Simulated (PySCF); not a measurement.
**Radial density of Hs⁷¹⁺ (hassium, charge +71)**

MN15, [Kr] 4d1, 2D determinant. Computed with PySCF 2.14 in an uncontracted even-tempered set (17 s from 13 bohr⁻², ratio 2.5; 11 p from 17 bohr⁻², ratio 2.5; 8 d from 17 bohr⁻², ratio 2.5; 4 f from 67 bohr⁻², ratio 2.7; 3 g from 100 bohr⁻², ratio 2.7), with no relativity, point nucleus.

```csv
r (bohr),4πr²ρ (e/bohr),4πr²(ρα − ρβ)
0.000233,0.5974,0.0000
0.000392,1.632,0.0000
0.000659,4.356,0.0000
0.00111,11.17,0.0000
0.00186,26.80,0.0000
0.00314,57.53,-0.0001
0.00527,102.8,-0.0003
0.00887,138.4,-0.0004
0.0149,135.4,0.0084
0.0251,153.0,0.1321
0.0422,200.9,0.9397
0.0710,164.7,2.3016
0.119,175.1,0.2388
0.201,60.16,4.1959
0.338,29.86,2.4192
0.568,0.2693,0.0286
```

A non-relativistic calculation at this Z misses sizeable relativistic shifts. Spin-orbit coupling, absent here, splits the open shell strongly.
